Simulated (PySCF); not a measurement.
## A series of derivatives of [GaH3-][n+]1ccccc1

Parent skeleton `[GaH3-:1][n+:2]1[cH:3][cH:4][cH:5][cH:6][cH:7]1`; one hydrogen on atom 4 is replaced by X. Hydrogens on one atom are averaged.

PySCF calculation with shieldings: GIAO PBE0/pcSseg-1 and PBE0-D3(BJ)/def2-SVP structure; single conformer, averaged over atoms made equivalent by symmetry, fast rotation or ring inversion, no relativistic terms, in vacuum.

Shifts are taken against calculated references (same method and geometry level): GaH4- for $^{71}$Ga; $^{15}$N vs NH3; $^{13}$C and $^{1}$H vs TMS.

Question: Give δ (ppm) for X = CH=NH, CH2F, BF2.

Answer: 
```tsv
X	SMILES	Ga1	N2	C3	C4	C5	C6	C7	H(Ga1)	H(C3)
CH=NH	[H]/N=C\c1ccc[n+]([GaH3-])c1	228.4	305.1	156.9	132.6	137.4	129.7	157.0	4.77	8.80
CH2F	FCc1ccc[n+]([GaH3-])c1	226.1	302.7	157.8	138.1	147.8	129.9	155.8	4.78	9.05
BF2	FB(F)c1ccc[n+]([GaH3-])c1	227.5	302.0	163.3	124.9	153.2	129.6	159.6	4.76	9.39
```

Question: Which position responds most, and to which substituents?

Answer: C5: from 137.4 ppm with CH=NH to 153.2 ppm with BF2.

Experimental scales use liquid or dissolved standards, which lie at an offset from isolated NH3 (liquid NH3: subtract about 20 ppm). Unscaled 15N shifts of sp2 nitrogen often come out too high even then, by a few to some tens of ppm.

Timing: 3 timed runs behind this (PBE0/pcSseg-1 NMR shielding; inputs of 17 to 18 atoms) took 98 s to 2.3 min of wall time each, on one thread of various Arm Neoverse and Intel Xeon processors. The hosts were shared with other jobs, which can slow a run.
